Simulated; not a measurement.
## Molecular dynamics of CH₁₀BNSi₂

Input file:

```yaml
crystal:
  periodic: [false, false, false]
  atoms:
    - { symbol: C, position_ang: [-1.852208, -0.094285, -1.176367] }
    - { symbol: Si, position_ang: [0.133648, 0.004816, -0.649032] }
    - { symbol: Si, position_ang: [0.461406, -1.967445, 0.391298] }
    - { symbol: B, position_ang: [0.216271, 1.298217, 0.716762] }
    - { symbol: "N", position_ang: [1.423835, 1.825703, 1.218368] }
    - { symbol: H, position_ang: [-2.045625, -1.120294, -1.333308] }
    - { symbol: H, position_ang: [-2.632619, 0.335637, -0.402941] }
    - { symbol: H, position_ang: [-1.966119, 0.457159, -2.078108] }
    - { symbol: H, position_ang: [1.134579, 0.081618, -1.677502] }
    - { symbol: H, position_ang: [-0.819435, -2.070413, 1.102572] }
    - { symbol: H, position_ang: [1.463363, -2.101407, 1.448018] }
    - { symbol: H, position_ang: [0.622378, -3.035596, -0.529536] }
    - { symbol: H, position_ang: [-0.838761, 1.674688, 1.097908] }
    - { symbol: H, position_ang: [1.585505, 2.17133, 2.181304] }
    - { symbol: H, position_ang: [2.262279, 1.239645, 0.855201] }
magnetization:
  spin_polarized: true
basis:
  gaussian: { orbitals: STO-3G }
hamiltonian:
  xc: pbe
  dispersion: d4
md:
  timestep: 2.0
  n_steps: 40
  ensemble: nvt_langevin
  temperature: 700.0
  initial_velocities: maxwell_boltzmann
  seed: 424274
  friction: 0.05
```

Run as:

```bash
$ dft run input.yaml --threads 1 --pin off --max-ram 2048MiB --backend cpu --events-out ev --progress --plain --runs-dir out
```

It goes on from the last frame of an earlier run, with new velocities.

Output, in part (step lines, the closing report, with atoms numbered from 0):

```
md step     0: t =     0.00 fs  T =   653.3 K  F+E_penalty+E_count = -18885.17724219 eV  E_kin = 1.266748 eV  (24 SCF iters)
[... lines left out ...]
Total energy: -18884.74751433 eV, -694.0016706100 hartree
Atom 0 at    -1.915982    -0.007508    -0.958103 Å, force    -2.066030     1.876649    -1.686253 eV/Å
Atom 1 at    -0.015538    -0.096887    -0.652907 Å, force    -0.369885     2.556307    -1.281454 eV/Å
Atom 2 at     0.383980    -2.214263     0.083980 Å, force    -0.857884     1.777937     2.100369 eV/Å
Atom 3 at     0.257109     1.648989     0.545705 Å, force    -1.136276    -2.442222    -1.329946 eV/Å
Atom 4 at     1.391311     1.895898     1.316425 Å, force     1.874527     0.322719     0.257736 eV/Å
Atom 5 at    -2.528610    -0.847327    -0.572248 Å, force     0.172012     0.222166     0.190671 eV/Å
Atom 6 at    -2.429495     0.973259    -0.677695 Å, force     1.002029    -1.069365     1.433375 eV/Å
Atom 7 at    -2.287909     0.157114    -2.027504 Å, force     1.409380    -1.438725     0.367271 eV/Å
Atom 8 at     0.460262     0.119348    -2.119842 Å, force    -0.042326    -0.430264     1.827991 eV/Å
Atom 9 at    -0.544488    -2.443608     1.262029 Å, force     0.391594    -0.196285    -1.429215 eV/Å
Atom 10 at     1.643657    -2.387761     0.754836 Å, force     0.676572    -0.150231    -0.286575 eV/Å
Atom 11 at     0.232347    -3.004677    -1.077843 Å, force    -0.174502    -1.182109    -0.526459 eV/Å
Atom 12 at    -0.842375     2.222120     0.641520 Å, force     1.795765    -0.280527     0.502481 eV/Å
Atom 13 at     1.354032     2.569912     2.116788 Å, force    -0.051596     0.575863     0.041492 eV/Å
Atom 14 at     2.463165     1.614959     1.222022 Å, force    -2.623381    -0.141912    -0.181484 eV/Å
Dipole moment:     0.532982     0.180922     0.344509 e Å
```

The steps, from the saved trajectory:

```json
{"time (fs)": "0.0", "T (K)": "653", "potential energy less start (eV)": "0.000"}
{"time (fs)": "2.0", "T (K)": "593", "potential energy less start (eV)": "0.268"}
{"time (fs)": "4.0", "T (K)": "494", "potential energy less start (eV)": "0.429"}
{"time (fs)": "6.0", "T (K)": "577", "potential energy less start (eV)": "0.230"}
{"time (fs)": "8.0", "T (K)": "642", "potential energy less start (eV)": "-0.264"}
{"time (fs)": "10.0", "T (K)": "492", "potential energy less start (eV)": "0.117"}
{"time (fs)": "12.0", "T (K)": "524", "potential energy less start (eV)": "-0.087"}
{"time (fs)": "14.0", "T (K)": "595", "potential energy less start (eV)": "-0.208"}
{"time (fs)": "16.0", "T (K)": "496", "potential energy less start (eV)": "0.137"}
{"time (fs)": "18.0", "T (K)": "579", "potential energy less start (eV)": "0.009"}
{"time (fs)": "20.0", "T (K)": "738", "potential energy less start (eV)": "-0.063"}
{"time (fs)": "22.0", "T (K)": "692", "potential energy less start (eV)": "-0.071"}
{"time (fs)": "24.0", "T (K)": "642", "potential energy less start (eV)": "0.173"}
{"time (fs)": "26.0", "T (K)": "644", "potential energy less start (eV)": "-0.066"}
{"time (fs)": "28.0", "T (K)": "696", "potential energy less start (eV)": "0.151"}
{"time (fs)": "30.0", "T (K)": "692", "potential energy less start (eV)": "0.303"}
{"time (fs)": "32.0", "T (K)": "449", "potential energy less start (eV)": "0.560"}
{"time (fs)": "34.0", "T (K)": "666", "potential energy less start (eV)": "0.250"}
{"time (fs)": "36.0", "T (K)": "639", "potential energy less start (eV)": "0.387"}
{"time (fs)": "38.0", "T (K)": "727", "potential energy less start (eV)": "-0.044"}
{"time (fs)": "40.0", "T (K)": "793", "potential energy less start (eV)": "0.019"}
{"time (fs)": "42.0", "T (K)": "579", "potential energy less start (eV)": "0.260"}
{"time (fs)": "44.0", "T (K)": "511", "potential energy less start (eV)": "0.045"}
{"time (fs)": "46.0", "T (K)": "495", "potential energy less start (eV)": "-0.083"}
{"time (fs)": "48.0", "T (K)": "609", "potential energy less start (eV)": "-0.289"}
{"time (fs)": "50.0", "T (K)": "631", "potential energy less start (eV)": "-0.215"}
{"time (fs)": "52.0", "T (K)": "633", "potential energy less start (eV)": "-0.205"}
{"time (fs)": "54.0", "T (K)": "811", "potential energy less start (eV)": "-0.115"}
{"time (fs)": "56.0", "T (K)": "843", "potential energy less start (eV)": "-0.102"}
{"time (fs)": "58.0", "T (K)": "655", "potential energy less start (eV)": "0.401"}
{"time (fs)": "60.0", "T (K)": "690", "potential energy less start (eV)": "0.198"}
{"time (fs)": "62.0", "T (K)": "702", "potential energy less start (eV)": "0.460"}
{"time (fs)": "64.0", "T (K)": "722", "potential energy less start (eV)": "0.148"}
{"time (fs)": "66.0", "T (K)": "709", "potential energy less start (eV)": "0.382"}
{"time (fs)": "68.0", "T (K)": "610", "potential energy less start (eV)": "0.460"}
{"time (fs)": "70.0", "T (K)": "424", "potential energy less start (eV)": "0.646"}
{"time (fs)": "72.0", "T (K)": "504", "potential energy less start (eV)": "0.277"}
{"time (fs)": "74.0", "T (K)": "726", "potential energy less start (eV)": "0.021"}
{"time (fs)": "76.0", "T (K)": "821", "potential energy less start (eV)": "-0.208"}
{"time (fs)": "78.0", "T (K)": "779", "potential energy less start (eV)": "0.043"}
{"time (fs)": "80.0", "T (K)": "686", "potential energy less start (eV)": "0.430"}
```

All steps were run. A step of 2 fs is long for free X–H stretches (periods near 10 fs) and can bias their spread and the temperature. A run of 0.08 ps of so small a system gives no equilibrium averages. Limits of this set-up: minimal basis.

The same pairs are bonded in the first frame and the last. Pairs count as bonded within 1.25 times the sum of covalent radii (0.12 Å more for H–H).

Last frame:

```xyz
15
Properties=species:S:1:pos:R:3
C -1.916 -0.007 -0.958
Si -0.015 -0.097 -0.653
Si 0.384 -2.214 0.084
B 0.257 1.649 0.546
N 1.391 1.896 1.316
H -2.529 -0.847 -0.572
H -2.429 0.973 -0.678
H -2.288 0.157 -2.027
H 0.460 0.119 -2.120
H -0.544 -2.444 1.262
H 1.644 -2.388 0.755
H 0.232 -3.005 -1.078
H -0.842 2.222 0.641
H 1.354 2.570 2.117
H 2.463 1.615 1.222
```

Run time: 100 s on 1 thread of Intel(R) Xeon(R) 6975P-C (Granite Rapids), on a shared host, peak memory 0.14 GiB.
